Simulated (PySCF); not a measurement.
PySCF input for In(F)3(HOMe) (CH4F3InO), SMILES CO.[F][In]([F])[F] (of its parts, which are bonded in the computed structure), neutral, multiplicity 1, TDDFT-M06-2X/def2-SVPD. The structure is a stationary point at B3LYP-D3(BJ)/def2-SVP. The structure was generated by enumeration; whether it is a known compound was not checked. The def2 effective core potentials stand for the cores of In; spin–orbit coupling is left out.

```python
import numpy as np
from pyscf import gto, scf, dft, tdscf

mol = gto.M(
    atom='''
    In    0.15928153   -0.04240877    0.45217603
    F     0.30804212    1.92778709    0.37659257
    F     1.69849590   -1.13891245    0.93167945
    F    -1.66317398   -0.76091993    0.57186532
    C    -1.13850578   -0.16213285   -2.50287176
    O     0.02024927    0.30246901   -1.78435449
    H    -2.06198736    0.04877680   -1.94412863
    H    -1.02897404   -1.24804255   -2.61334047
    H    -1.16453028    0.30231676   -3.49924157
    H     0.02946088    1.27643101   -1.72908412
    ''',
    basis='def2-SVPD',
    ecp={'In': 'def2-svp'},
    charge=0,
    spin=0,
    max_memory=1600,
    verbose=4,
)
mf = dft.RKS(mol, xc='m06-2x').density_fit(auxbasis='def2-universal-jkfit')
mf.grids.level = 4
mf.conv_tol = 1e-9
mf.max_cycle = 100
mf.kernel()
mf.grids = dft.Grids(mol).set(level=2).build(with_non0tab=True)  # coarser grid for the response kernel
td = tdscf.TDDFT(mf)
td.singlet = True
td.nstates = 10
td.conv_tol = 1e-4
td.positive_eig_threshold = 1e-6
td.kernel(x0=td.get_init_guess(mf, 15))
td.analyze()
tt = tdscf.TDA(mf)
tt.singlet = False
tt.nstates = 4
tt.conv_tol = 1e-4
tt.positive_eig_threshold = 1e-6
tt.kernel(x0=tt.get_init_guess(mf, 9))
tt.analyze(verbose=3)
```

Output:

```
PySCF version 2.14.0

[INPUT] verbose = 4
[INPUT] num. atoms = 10
[INPUT] num. electrons = 66
[INPUT] charge = 0
[INPUT] spin (= nelec alpha-beta = 2S) = 0
[INPUT] symmetry False subgroup None
[INPUT] Mole.unit = angstrom
[INPUT] Symbol           X                Y                Z      unit          X                Y                Z       unit  Magmom
[INPUT]  1 In     0.159281530000  -0.042408770000   0.452176030000 AA    0.300998468402  -0.080140960580   0.854488856793 Bohr   0.0
[INPUT]  2 F      0.308042120000   1.927787090000   0.376592570000 AA    0.582115241630   3.642989626572   0.711656817846 Bohr   0.0
[INPUT]  3 F      1.698495900000  -1.138912450000   0.931679450000 AA    3.209692074697  -2.152232610357   1.760618996385 Bohr   0.0
[INPUT]  4 F     -1.663173980000  -0.760919930000   0.571865320000 AA   -3.142943319703  -1.437930270423   1.080668834937 Bohr   0.0
[INPUT]  5 C     -1.138505780000  -0.162132850000  -2.502871760000 AA   -2.151464115434  -0.306386682295  -4.729742151308 Bohr   0.0
[INPUT]  6 O      0.020249270000   0.302469010000  -1.784354490000 AA    0.038265574522   0.571583590068  -3.371941295238 Bohr   0.0
[INPUT]  7 H     -2.061987360000   0.048776800000  -1.944128630000 AA   -3.896591382715   0.092174793233  -3.673870661626 Bohr   0.0
[INPUT]  8 H     -1.028974040000  -1.248042550000  -2.613340470000 AA   -1.944479124887  -2.358458611304  -4.938497758542 Bohr   0.0
[INPUT]  9 H     -1.164530280000   0.302316760000  -3.499241570000 AA   -2.200643292963   0.571295879266  -6.612608210993 Bohr   0.0
[INPUT] 10 H      0.029460880000   1.276431010000  -1.729084120000 AA    0.055672994589   2.412105025802  -3.267495433135 Bohr   0.0

nuclear repulsion = 379.393811873086
number of shells = 72
number of NR pGTOs = 269
number of NR cGTOs = 176
basis = def2-SVPD
ecp = {'In': 'def2-svp'}


******** <class 'pyscf.df.df_jk.DFRKS'> ********
method = DFRKS
initial guess = minao
damping factor = 0
level_shift factor = 0
DIIS = <class 'pyscf.scf.diis.CDIIS'>
diis_start_cycle = 1
diis_space = 8
diis_damp = 0
SCF conv_tol = 1e-09
SCF conv_tol_grad = None
SCF max_cycles = 100
direct_scf = False
XC library pyscf.dft.libxc version 7.1.2
    S. Lehtola, C. Steigemann, M. J. T. Oliveira, and M. A. L. Marques,  SoftwareX 7, 1–5 (2018)
XC functionals = m06-2x
    Y. Zhao and D. G. Truhlar,  Theor. Chem. Acc. 120, 215 (2008)
    Y. Zhao and D. G. Truhlar,  Theor. Chem. Acc. 120, 215 (2008)
radial grids:
    Treutler-Ahlrichs [JCP 102, 346 (1995); DOI:10.1063/1.469408] (M4) radial grids

becke partition: Becke, JCP 88, 2547 (1988); DOI:10.1063/1.454033
pruning grids: <function nwchem_prune>
grids dens level: 4
symmetrized grids: False
atomic radii adjust function: <function treutler_atomic_radii_adjust>
small_rho_cutoff = 0
Set gradient conv threshold to 3.16228e-05
Initial guess from minao.
tot grids = 238336
******** <class 'pyscf.df.df.DF'> ********
auxbasis = def2-universal-jkfit
init E= -583.066663611508
  HOMO = -0.627979391806923  LUMO = -0.613411229637126  gap/eV = 0.39642
cycle= 1 E= -602.975786711493  delta_E= -19.9  |g|= 2.26  |ddm|= 14.8
  HOMO = -0.0960915636467616  LUMO = -0.0850032483837761  gap/eV = 0.30173
cycle= 2 E= -564.971376946957  delta_E=   38  |g|= 9.64  |ddm|=   42
  HOMO = -0.328057424675312  LUMO = -0.0823995526348611  gap/eV = 6.68469
cycle= 3 E= -604.81806683465  delta_E= -39.8  |g|= 0.896  |ddm|= 41.6
  HOMO = -0.280600108417072  LUMO = -0.0534231625335657  gap/eV = 6.18180
cycle= 4 E= -604.853030776767  delta_E= -0.035  |g|= 0.863  |ddm|= 1.33
  HOMO = -0.42931321409351  LUMO = -0.0537709469670311  gap/eV = 10.21903
cycle= 5 E= -604.979900618215  delta_E= -0.127  |g|= 0.108  |ddm|= 0.554
  HOMO = -0.434668969483906  LUMO = -0.0633924314353607  gap/eV = 10.10295
cycle= 6 E= -604.983482726231  delta_E= -0.00358  |g|= 0.0502  |ddm|= 0.207
  HOMO = -0.434723857343116  LUMO = -0.0631556724785689  gap/eV = 10.11089
cycle= 7 E= -604.983926998487  delta_E= -0.000444  |g|= 0.0212  |ddm|= 0.053
  HOMO = -0.435310449677075  LUMO = -0.061560463540097  gap/eV = 10.17026
cycle= 8 E= -604.984011697243  delta_E= -8.47e-05  |g|= 0.00258  |ddm|= 0.0198
  HOMO = -0.435799364912618  LUMO = -0.0614903354490224  gap/eV = 10.18547
cycle= 9 E= -604.984013537561  delta_E= -1.84e-06  |g|= 0.00119  |ddm|= 0.00432
  HOMO = -0.435786880238232  LUMO = -0.0614623250370911  gap/eV = 10.18589
cycle= 10 E= -604.984013841962  delta_E= -3.04e-07  |g|= 0.000549  |ddm|= 0.00178
  HOMO = -0.435773162956845  LUMO = -0.0614353197032287  gap/eV = 10.18625
cycle= 11 E= -604.984013903798  delta_E= -6.18e-08  |g|= 0.000103  |ddm|= 0.000592
  HOMO = -0.435791568006597  LUMO = -0.0614393077157835  gap/eV = 10.18664
cycle= 12 E= -604.984013907031  delta_E= -3.23e-09  |g|= 3.78e-05  |ddm|= 0.000183
  HOMO = -0.435784963740117  LUMO = -0.0614379951475961  gap/eV = 10.18650
cycle= 13 E= -604.984013907402  delta_E= -3.72e-10  |g|= 2.06e-05  |ddm|= 6.95e-05
  HOMO = -0.435788164264845  LUMO = -0.0614381299801003  gap/eV = 10.18658
Extra cycle  E= -604.984013907381  delta_E= 2.17e-11  |g|= 2.58e-05  |ddm|= 3.52e-05
converged SCF energy = -604.984013907381
tot grids = 92760
Overwritten attributes  positive_eig_threshold  of <class 'pyscf.tdscf.rks.TDDFT'>


******** <class 'pyscf.tdscf.rks.TDDFT'> for <class 'pyscf.df.df_jk.DFRKS'> ********
nstates = 10 singlet
deg_eia_thresh = 1.000e-03
wfnsym = None
conv_tol = 0.0001
eigh lindep = 1e-12
eigh level_shift = 0
eigh max_cycle = 100


Excitation energies (eV)
[7.03453571 7.06182733 7.14666904 7.24416173 7.2984572  7.34198296
 7.84237493 8.52823915 8.54395784 8.85947833]

** Singlet excitation energies and oscillator strengths **
Excited State   1:      7.03454 eV    176.25 nm  f=0.0332
      25 -> 34        0.16146
      28 -> 34        0.13200
      29 -> 34       -0.10301
      30 -> 34       -0.46034
      32 -> 34       -0.42228
Excited State   2:      7.06183 eV    175.57 nm  f=0.0087
      26 -> 34       -0.14157
      28 -> 34       -0.37501
      29 -> 34        0.36201
      30 -> 34       -0.32718
      32 -> 34        0.16223
      33 -> 34        0.11520
Excited State   3:      7.14667 eV    173.49 nm  f=0.0260
      27 -> 34       -0.17624
      29 -> 34        0.31533
      30 -> 34        0.23516
      31 -> 34       -0.28295
      32 -> 34       -0.27195
      33 -> 34        0.31458
Excited State   4:      7.24416 eV    171.15 nm  f=0.0188
      24 -> 34        0.12814
      27 -> 34       -0.12050
      28 -> 34        0.44464
      29 -> 34        0.13752
      30 -> 34       -0.11488
      31 -> 34        0.26317
      32 -> 34        0.24303
      33 -> 34        0.23727
Excited State   5:      7.29846 eV    169.88 nm  f=0.0668
      24 -> 34       -0.12876
      25 -> 34       -0.11420
      28 -> 34        0.20928
      30 -> 34       -0.23764
      31 -> 34       -0.49796
      32 -> 34        0.21823
      33 -> 34       -0.14168
Excited State   6:      7.34198 eV    168.87 nm  f=0.0681
      26 -> 34        0.17677
      27 -> 34        0.22193
      28 -> 34        0.10470
      29 -> 34        0.43019
      31 -> 34        0.11548
      32 -> 34       -0.13881
      33 -> 34       -0.37746
Excited State   7:      7.84237 eV    158.10 nm  f=0.0137
      26 -> 34       -0.17271
      27 -> 34       -0.52104
      33 -> 34       -0.32231
      33 -> 35        0.20908
Excited State   8:      8.52824 eV    145.38 nm  f=0.0914
      25 -> 34        0.59055
      26 -> 34       -0.16282
      32 -> 34        0.20004
Excited State   9:      8.54396 eV    145.11 nm  f=0.1101
      24 -> 34       -0.60431
      31 -> 34        0.16947
      33 -> 35       -0.15218
Excited State  10:      8.85948 eV    139.95 nm  f=0.0147
      23 -> 34        0.14262
      25 -> 34       -0.16797
      26 -> 34       -0.53110
      26 -> 35        0.15364
      27 -> 34        0.19228
      28 -> 34        0.15870
      33 -> 35       -0.14038

** Transition electric dipole moments (AU) **
state          X           Y           Z        Dip. S.      Osc.
  1         0.2711      0.3454      0.0082      0.1929      0.0332
  2        -0.0773     -0.0940      0.1878      0.0501      0.0087
  3        -0.0722      0.3740      0.0600      0.1487      0.0260
  4         0.0367     -0.3158      0.0695      0.1059      0.0188
  5        -0.5203      0.1160     -0.2992      0.3737      0.0668
  6         0.2428     -0.0780     -0.5601      0.3787      0.0681
  7         0.1461      0.0051      0.2236      0.0714      0.0137
  8        -0.5986     -0.2748     -0.0603      0.4374      0.0914
  9         0.3488     -0.6002      0.2098      0.5259      0.1101
 10        -0.1471      0.1321     -0.1691      0.0677      0.0147

WARN: ECP detected. Skipping calculation of transition velocity and magnetic dipole moments, which have not yet been implemented.

Overwritten attributes  positive_eig_threshold  of <class 'pyscf.tdscf.rks.TDA'>


******** <class 'pyscf.tdscf.rks.TDA'> for <class 'pyscf.df.df_jk.DFRKS'> ********
nstates = 4 triplet
deg_eia_thresh = 1.000e-03
wfnsym = None
conv_tol = 0.0001
eigh lindep = 1e-12
eigh level_shift = 0
eigh max_cycle = 100


Excitation energies (eV)
[6.49631898 6.5349265  6.70310602 6.81845371]

** Triplet excitation energies and oscillator strengths **
Excited State   1:      6.49632 eV    190.85 nm  f=0.0000
Excited State   2:      6.53493 eV    189.73 nm  f=0.0000
Excited State   3:      6.70311 eV    184.97 nm  f=0.0000
Excited State   4:      6.81845 eV    181.84 nm  f=0.0000
```

The run converged.
